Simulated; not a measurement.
The gradient vanishes at this geometry of TeO2.

```xyz
3

Te     0.0000     0.0000     0.0000
O      0.0000     0.0000     1.8876
O      0.0000     0.0000    -1.8876
```
Charge 0, spin multiplicity 1.

Task: Minimum or saddle, according to PBE/def2-TZVP with def2 ECPs, restricted?

Result: Saddle of order 2, 349i, 349i cm⁻¹. Harmonic wavenumbers (cm⁻¹): 349i, 349i, 692, 695. The lowest imaginary mode moves mainly O2, O3. Stepping along it and relaxing lowers the energy by 47.3 kcal/mol: the bonds are kept, in a shape that is bent, 110° (that point against this one: O–Te 1.81 against 1.89 Å; sorted bond angles differing by up to 70°), and the point group is then C2v (minimum).
